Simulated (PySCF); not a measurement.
## Excitation energy of At²⁺ by level of theory

At²⁺ [Xe] 4f14 5d10 6s2 6p3 (4S) → At²⁺ [Xe] 4f14 5d10 6s1 6p3 6d1 (6D), as a difference of total energies. Calculation: PySCF 2.14, in aug-cc-pwCVTZ-DK3 with one added diffuse shell each of s, d, f type (12s10p9d6f1g, 138 functions); scalar relativity by spin-free X2C-1e. The calculations carry no spin-orbit coupling.

```
method  excitation energy (eV)
   UHF                  22.899
   M06                  25.119
  BP86                  25.446
```

Spin-orbit coupling is strong in these open shells (close to jj coupling). The scalar numbers leave it out and a first-order estimate fails, so it can dominate the gap to the real levels.

The promoted electron is Rydberg-like, and one or two diffuse shells describe it only roughly, which tends to raise the upper state.
